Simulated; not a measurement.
Values are calculated unless marked as measured or tabulated.
Correlation energies from several functionals, in hartree. Species: Tl2+ [Xe] 4f14 5d10 6s1; Ra [Rn] 7s2; Re [Xe] 4f14 5d5 6s2; Te+ [Kr] 4d10 5s2 5p3. Level of theory: non-relativistic Kohn-Sham, PBE, spin-polarised, spherical densities, point nucleus (a radial shooting solver on a logarithmic mesh with Libxc functionals). Every spin shell is full or empty, so the densities are truly spherical. Functionals are evaluated on that one density, not self-consistently.

[
 {"functional": "PW92", "Tl2+": "-8.3462", "Ra": "-9.1827", "Re": "-7.6678", "Te+": "-4.8962"},
 {"functional": "VWN5", "Tl2+": "-8.3804", "Ra": "-9.2186", "Re": "-7.7000", "Te+": "-4.9180"},
 {"functional": "PZ", "Tl2+": "-8.3526", "Ra": "-9.1939", "Re": "-7.6677", "Te+": "-4.8929"},
 {"functional": "PBE", "Tl2+": "-4.9159", "Ra": "-5.4274", "Re": "-4.4751", "Te+": "-2.7346"},
 {"functional": "PBEsol", "Tl2+": "-5.4976", "Ra": "-6.0715", "Re": "-5.0207", "Te+": "-3.0943"},
 {"functional": "PW91", "Tl2+": "-5.2737", "Ra": "-5.8198", "Re": "-4.8066", "Te+": "-2.9558"},
 {"functional": "AM05", "Tl2+": "-7.8701", "Ra": "-8.6623", "Re": "-7.2157", "Te+": "-4.5662"},
 {"functional": "OP (B88)", "Tl2+": "-4.2585", "Ra": "-4.6606", "Re": "-3.8993", "Te+": "-2.5025"},
 {"functional": "TPSS", "Tl2+": "-4.9123", "Ra": "-5.4257", "Re": "-4.4725", "Te+": "-2.7352"},
 {"functional": "SCAN", "Tl2+": "-4.9392", "Ra": "-5.4679", "Re": "-4.5381", "Te+": "-2.7306"},
 {"functional": "Tao-Mo", "Tl2+": "-4.8075", "Ra": "-5.3085", "Re": "-4.3703", "Te+": "-2.6420"}
]

Time and hardware: 4 timed runs behind this needed 0.21 to 0.29 s of wall time each, on one thread (processor not recorded).
